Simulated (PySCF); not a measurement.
NaF, SMILES [F][Na]. Heavy atoms are numbered as in [Na:1][F:2].

Geometry optimised at B3LYP-D3(BJ)/def2-TZVPD.

All values below come from PBE/def2-TZVPD run with PySCF.

Mulliken values depend strongly on the basis, most of all with diffuse functions as here. Atomic charges (e), one atom of each kind:

```
atom    IAO  Mulliken  meta-Löwdin
----  -----  --------  -----------
Na1    0.90      0.94   (withheld)
F2    -0.90     -0.94   (withheld)
```

**Question.** Some entries are withheld; supply them. (The exact figures need the calculation; the answer reports its results.)

**Answer.** 
- Na1, meta-Löwdin: 0.88
- F2, meta-Löwdin: -0.88
